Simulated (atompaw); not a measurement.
**Building the PAW (atompaw) potential for Cu (PBEsol, scalar-relativistic).**

atompaw 4.2.0.5 was run on this input:

```
Cu 29
GGA-PBESOL scalarrelativistic loggrid 1500 logderivrange -2 5 176
4 4 3 0 0 0
4 0 1
4 1 0
0 0 0
c
c
c
v
c
c
v
v
2
3.00 2.55 2.50 2.60
y
4.65
n
y
2.05
n
y
0.2
n
bloechl sinc
3 -0.5 troulliermartins
PWSCFOUT
UPFDX 0.0125d0 UPFXMIN -7.d0 UPFZMESH 29.d0
END
```

Command:

```bash
atompaw < Cu.input > Cu.log
```

Output (summary file):

```
Completed calculations for Cu (AE)

 Exchange-correlation type: GGA, Perdew-Burke-Ernzerhof modified (PBEsol)

 Radial integration grid is logarithmic
 r0 =   2.8831811E-04 h =   8.3612251E-03   n =      1500 rmax =   8.0000000E+01

 Scalar relativistic calculation

 AEatom converged in  38 iterations
   nz     =  29.00
   delta  =       1.221708528794E-16

 All Electron Orbital energies:
  n  l      occupancy      energy
  1  0      2.0000000E+00 -6.4994694E+02
  2  0      2.0000000E+00 -7.8015014E+01
  3  0      2.0000000E+00 -8.4085999E+00
  4  0      1.0000000E+00 -3.3873043E-01
  2  1      6.0000000E+00 -6.7355992E+01
  3  1      6.0000000E+00 -5.2918638E+00
  4  1      0.0000000E+00 -4.6764102E-02
  3  2      1.0000000E+01 -3.7190131E-01

 Total energy
   Total                    :    -3306.98088775120368

 ---
 Completed calculations for Cu (SC)

 Exchange-correlation type: GGA, Perdew-Burke-Ernzerhof modified (PBEsol)

 Radial integration grid is logarithmic
 r0 =   2.8831811E-04 h =   8.3612251E-03   n =      1500 rmax =   8.0000000E+01

 Scalar relativistic calculation

 SCatom converged in   3 iterations
   nz     =  29.00
   delta  =       6.791590423438E-19

 Valence Electron Orbital energies:
  n  l      occupancy      energy
   4  0      1.0000000E+00 -3.3873043E-01
   4  1      0.0000000E+00 -4.6764102E-02
   3  2      1.0000000E+01 -3.7190131E-01

 Total energy
   Total                    :    -3306.98088775119550
   Valence                  :     -210.22539271819178

 PAW parameters:
       lmax =            2
         rc =    3.0172157082819684
        irc =         1108
   rc_shape =    2.5525492359157784
    rc_vloc =    2.5102144940086304
    rc_core =    2.6173936522575403
   Vloc: Norm-conserving Troullier-Martins with l= 3;e=  -5.0000E-01
   Projector type: Bloechl + Gram-Schmidt ortho.
   Sinc^2 compensation charge shape zeroed at   2.5525E+00

 Number of basis functions     6
 No.   n  nodes  l      Energy         Cp coeff         Occ
  1    4    3    0   -0.3387304E+00 -0.3998422E+01  0.1000000E+01
  2  999    4    0    0.4650000E+01 -0.8521441E+01  0.0000000E+00
  3    4    2    1   -0.4676410E-01 -0.2736992E+01  0.0000000E+00
  4  999    3    1    0.2050000E+01 -0.4297590E+01  0.0000000E+00
  5    3    0    2   -0.3719013E+00  0.5887348E+01  0.1000000E+02
  6  999    1    2    0.2000000E+00  0.9855305E+01  0.0000000E+00

 Eigenvalues of overlap operator (in the basis of projectors):
    1        7.33599474E-02
    2        8.51627511E-02
    3        9.18508694E-01
    4        2.80529716E+00
    5        7.07303131E+00
    6        3.42178605E+01

 Orbital leakage outside PAW augmentation regions
   orb  is_core?  %out_of_sphere
   1 0    T           0.00
   2 0    T          -0.00
   3 0    T           0.00
   4 0    F          39.56
   2 1    T           0.00
   3 1    T           0.00
   4 1    F          80.09
   3 2    F           2.09

 Summary of PAW energies
   Total valence energy     :   -210.22539403144975
   Smooth energy            :      5.75565088534086
   One center               :   -215.98104491679061
   Smooth kinetic           :      8.21595042902752
   Vloc energy              :     -1.60051454222212
   Smooth exch-corr         :     -1.98248797138416
   One-center xc            :   -130.31665163956009
```

The run took about 4.8 s on one core of a shared server CPU.
